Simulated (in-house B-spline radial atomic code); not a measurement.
Whole-atom quantities along the 48-electron series, configuration 1s2 2s2 2p6 3s2 3p6 3d10 4s2 4p6 4d10 4f5/2(2). Breit and QED terms are first order and not part of the total energy; the density at the nucleus is averaged over the nuclear charge. Computed with a radial B-spline atomic code at the basis-set limit: Dirac-Hartree-Fock, jj configuration that fills j = l - 1/2 first, finite nuclei.

```json
{"ion": "Os28+", "Z": "76", "E/Z² (Eh)": "-2.9266", "Σ<r²> (bohr²)": "4.9679", "n(0)/Z³ (bohr⁻³)": "3.4857", "Lamb diamagnetic shielding (ppm)": "9483.75", "repulsion over attraction": "0.11024", "Breit energy (eV)": "502.07", "self-energy (eV)": "422.47", "vacuum polarisation (eV)": "-78.347"}
{"ion": "Ir29+", "Z": "77", "E/Z² (Eh)": "-2.942", "Σ<r²> (bohr²)": "4.7626", "n(0)/Z³ (bohr⁻³)": "3.6347", "Lamb diamagnetic shielding (ppm)": "9664.87", "repulsion over attraction": "0.10882", "Breit energy (eV)": "525.34", "self-energy (eV)": "444.56", "vacuum polarisation (eV)": "-83.653"}
{"ion": "Pt30+", "Z": "78", "E/Z² (Eh)": "-2.9574", "Σ<r²> (bohr²)": "4.5697", "n(0)/Z³ (bohr⁻³)": "3.7833", "Lamb diamagnetic shielding (ppm)": "9848.1", "repulsion over attraction": "0.10742", "Breit energy (eV)": "549.38", "self-energy (eV)": "467.62", "vacuum polarisation (eV)": "-89.278"}
{"ion": "Au31+", "Z": "79", "E/Z² (Eh)": "-2.9727", "Σ<r²> (bohr²)": "4.3883", "n(0)/Z³ (bohr⁻³)": "3.9438", "Lamb diamagnetic shielding (ppm)": "10033.6", "repulsion over attraction": "0.10604", "Breit energy (eV)": "574.23", "self-energy (eV)": "491.7", "vacuum polarisation (eV)": "-95.259"}
{"ion": "Hg32+", "Z": "80", "E/Z² (Eh)": "-2.988", "Σ<r²> (bohr²)": "4.2173", "n(0)/Z³ (bohr⁻³)": "4.1078", "Lamb diamagnetic shielding (ppm)": "10221.4", "repulsion over attraction": "0.10467", "Breit energy (eV)": "599.91", "self-energy (eV)": "516.85", "vacuum polarisation (eV)": "-101.6"}
{"ion": "Tl33+", "Z": "81", "E/Z² (Eh)": "-3.0032", "Σ<r²> (bohr²)": "4.0561", "n(0)/Z³ (bohr⁻³)": "4.2861", "Lamb diamagnetic shielding (ppm)": "10411.6", "repulsion over attraction": "0.10333", "Breit energy (eV)": "626.43", "self-energy (eV)": "543.11", "vacuum polarisation (eV)": "-108.35"}
{"ion": "Pb34+", "Z": "82", "E/Z² (Eh)": "-3.0185", "Σ<r²> (bohr²)": "3.9038", "n(0)/Z³ (bohr⁻³)": "4.4695", "Lamb diamagnetic shielding (ppm)": "10604.4", "repulsion over attraction": "0.102", "Breit energy (eV)": "653.83", "self-energy (eV)": "570.53", "vacuum polarisation (eV)": "-115.52"}
{"ion": "Bi35+", "Z": "83", "E/Z² (Eh)": "-3.0337", "Σ<r²> (bohr²)": "3.7598", "n(0)/Z³ (bohr⁻³)": "4.665", "Lamb diamagnetic shielding (ppm)": "10799.7", "repulsion over attraction": "0.10069", "Breit energy (eV)": "682.11", "self-energy (eV)": "599.16", "vacuum polarisation (eV)": "-123.13"}
{"ion": "Po36+", "Z": "84", "E/Z² (Eh)": "-3.0489", "Σ<r²> (bohr²)": "3.6235", "n(0)/Z³ (bohr⁻³)": "4.8628", "Lamb diamagnetic shielding (ppm)": "10997.8", "repulsion over attraction": "0.099401", "Breit energy (eV)": "711.31", "self-energy (eV)": "629.05", "vacuum polarisation (eV)": "-131.21"}
{"ion": "At37+", "Z": "85", "E/Z² (Eh)": "-3.0641", "Σ<r²> (bohr²)": "3.4942", "n(0)/Z³ (bohr⁻³)": "5.0993", "Lamb diamagnetic shielding (ppm)": "11198.9", "repulsion over attraction": "0.098123", "Breit energy (eV)": "741.46", "self-energy (eV)": "660.24", "vacuum polarisation (eV)": "-139.85"}
{"ion": "Rn38+", "Z": "86", "E/Z² (Eh)": "-3.0793", "Σ<r²> (bohr²)": "3.3716", "n(0)/Z³ (bohr⁻³)": "5.2703", "Lamb diamagnetic shielding (ppm)": "11402.4", "repulsion over attraction": "0.096866", "Breit energy (eV)": "772.54", "self-energy (eV)": "692.77", "vacuum polarisation (eV)": "-148.86"}
{"ion": "Fr39+", "Z": "87", "E/Z² (Eh)": "-3.0945", "Σ<r²> (bohr²)": "3.2552", "n(0)/Z³ (bohr⁻³)": "5.5187", "Lamb diamagnetic shielding (ppm)": "11609.5", "repulsion over attraction": "0.09562", "Breit energy (eV)": "804.64", "self-energy (eV)": "726.75", "vacuum polarisation (eV)": "-158.59"}
{"ion": "Ra40+", "Z": "88", "E/Z² (Eh)": "-3.1098", "Σ<r²> (bohr²)": "3.1445", "n(0)/Z³ (bohr⁻³)": "5.7707", "Lamb diamagnetic shielding (ppm)": "11819.8", "repulsion over attraction": "0.094389", "Breit energy (eV)": "837.76", "self-energy (eV)": "762.24", "vacuum polarisation (eV)": "-168.92"}
{"ion": "Ac41+", "Z": "89", "E/Z² (Eh)": "-3.1251", "Σ<r²> (bohr²)": "3.0391", "n(0)/Z³ (bohr⁻³)": "6.0802", "Lamb diamagnetic shielding (ppm)": "12033.9", "repulsion over attraction": "0.093169", "Breit energy (eV)": "871.95", "self-energy (eV)": "799.33", "vacuum polarisation (eV)": "-180"}
{"ion": "Th42+", "Z": "90", "E/Z² (Eh)": "-3.1404", "Σ<r²> (bohr²)": "2.9388", "n(0)/Z³ (bohr⁻³)": "6.3123", "Lamb diamagnetic shielding (ppm)": "12250.7", "repulsion over attraction": "0.09197", "Breit energy (eV)": "907.16", "self-energy (eV)": "838.05", "vacuum polarisation (eV)": "-191.56"}
{"ion": "Pa43+", "Z": "91", "E/Z² (Eh)": "-3.1559", "Σ<r²> (bohr²)": "2.8431", "n(0)/Z³ (bohr⁻³)": "6.6812", "Lamb diamagnetic shielding (ppm)": "12472.3", "repulsion over attraction": "0.090775", "Breit energy (eV)": "943.57", "self-energy (eV)": "878.55", "vacuum polarisation (eV)": "-204.18"}
{"ion": "U44+", "Z": "92", "E/Z² (Eh)": "-3.1713", "Σ<r²> (bohr²)": "2.7519", "n(0)/Z³ (bohr⁻³)": "6.9122", "Lamb diamagnetic shielding (ppm)": "12696.3", "repulsion over attraction": "0.089603", "Breit energy (eV)": "981", "self-energy (eV)": "920.85", "vacuum polarisation (eV)": "-217.18"}
{"ion": "Np45+", "Z": "93", "E/Z² (Eh)": "-3.187", "Σ<r²> (bohr²)": "2.6648", "n(0)/Z³ (bohr⁻³)": "7.3475", "Lamb diamagnetic shielding (ppm)": "12926.2", "repulsion over attraction": "0.088431", "Breit energy (eV)": "1019.75", "self-energy (eV)": "965.17", "vacuum polarisation (eV)": "-231.56"}
{"ion": "Pu46+", "Z": "94", "E/Z² (Eh)": "-3.2026", "Σ<r²> (bohr²)": "2.5815", "n(0)/Z³ (bohr⁻³)": "7.61", "Lamb diamagnetic shielding (ppm)": "13158.4", "repulsion over attraction": "0.087284", "Breit energy (eV)": "1059.56", "self-energy (eV)": "1011.49", "vacuum polarisation (eV)": "-246.29"}
{"ion": "Am47+", "Z": "95", "E/Z² (Eh)": "-3.2184", "Σ<r²> (bohr²)": "2.5019", "n(0)/Z³ (bohr⁻³)": "7.9988", "Lamb diamagnetic shielding (ppm)": "13396.1", "repulsion over attraction": "0.08614", "Breit energy (eV)": "1100.7", "self-energy (eV)": "1059.98", "vacuum polarisation (eV)": "-262.32"}
{"ion": "Cm48+", "Z": "96", "E/Z² (Eh)": "-3.2344", "Σ<r²> (bohr²)": "2.4258", "n(0)/Z³ (bohr⁻³)": "8.5024", "Lamb diamagnetic shielding (ppm)": "13639.5", "repulsion over attraction": "0.085001", "Breit energy (eV)": "1143.21", "self-energy (eV)": "1110.7", "vacuum polarisation (eV)": "-279.72"}
{"ion": "Bk49+", "Z": "97", "E/Z² (Eh)": "-3.2504", "Σ<r²> (bohr²)": "2.3528", "n(0)/Z³ (bohr⁻³)": "8.9597", "Lamb diamagnetic shielding (ppm)": "13887.1", "repulsion over attraction": "0.083877", "Breit energy (eV)": "1186.99", "self-energy (eV)": "1163.69", "vacuum polarisation (eV)": "-298.02"}
{"ion": "Cf50+", "Z": "98", "E/Z² (Eh)": "-3.2665", "Σ<r²> (bohr²)": "2.2829", "n(0)/Z³ (bohr⁻³)": "9.4178", "Lamb diamagnetic shielding (ppm)": "14139.6", "repulsion over attraction": "0.082764", "Breit energy (eV)": "1232.12", "self-energy (eV)": "1219.05", "vacuum polarisation (eV)": "-317.46"}
{"ion": "Es51+", "Z": "99", "E/Z² (Eh)": "-3.2829", "Σ<r²> (bohr²)": "2.2159", "n(0)/Z³ (bohr⁻³)": "9.9288", "Lamb diamagnetic shielding (ppm)": "14397.8", "repulsion over attraction": "0.081659", "Breit energy (eV)": "1278.7", "self-energy (eV)": "1276.9", "vacuum polarisation (eV)": "-338.29"}
{"ion": "Fm52+", "Z": "100", "E/Z² (Eh)": "-3.2993", "Σ<r²> (bohr²)": "2.1516", "n(0)/Z³ (bohr⁻³)": "10.44", "Lamb diamagnetic shielding (ppm)": "14661.4", "repulsion over attraction": "0.080564", "Breit energy (eV)": "1326.72", "self-energy (eV)": "1337.4", "vacuum polarisation (eV)": "-360.41"}
{"ion": "Md53+", "Z": "101", "E/Z² (Eh)": "-3.316", "Σ<r²> (bohr²)": "2.0899", "n(0)/Z³ (bohr⁻³)": "11.02", "Lamb diamagnetic shielding (ppm)": "14931.4", "repulsion over attraction": "0.079475", "Breit energy (eV)": "1376.3", "self-energy (eV)": "1400.75", "vacuum polarisation (eV)": "-384.18"}
```

(1) With what power of Z does the column «vacuum polarisation (eV)» change over this range?

Results:

(1) A fit of the logarithm of its size against log Z from Z = 76 to 101 has slope 5.58.

Run times: 26 timed runs behind this took 0.43 to 0.91 s of wall time each (median 0.68 s), on one thread (processor not recorded).
